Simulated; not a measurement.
Trial structure: H2Li2, start arrangement: centred triangle, atoms in the order Li-H-Li-H.

```xyz
4

Li     0.0000     0.0000     0.0000
H      1.9239     0.0000     0.0000
Li    -0.9619     1.6661     0.0000
H     -0.9619    -1.6661     0.0000
```
Charge 0, spin multiplicity 1.

Problem. Where does a relaxation with MP2/def2-TZVP, restricted, no frozen orbitals take it?

Solution. After 11 energy evaluations the energy has fallen by 107.2 kcal/mol and the atoms rearrange to a network that is planar, 4 bonds (2 H with 2 neighbours, 2 Li with 2 neighbours). Against the start: No longer counted as bonds: Li1–Li3 (1.92 → 2.27 Å). Newly counted as bonds: Li1–H2 (1.92 → 1.73 Å), Li1–H4 (1.92 → 1.73 Å), H2–Li3 (3.33 → 1.73 Å), Li3–H4 (3.33 → 1.73 Å). The end point (D2h): minimum.

Final geometry:
```xyz
4

Li     0.5667    -0.9815     0.0000
H      1.1336     0.6543     0.0000
Li    -0.5668     0.9817     0.0000
H     -1.1333    -0.6545     0.0000
```

Bonds are judged by distance (1.2 times the sum of covalent radii, 1.32 for bridging hydrogen, 1.5 where pieces are held stiffly; atoms across a flat four-ring of two O, N, S or halogen bridges, and doubly bridged s-block atoms, are not joined).
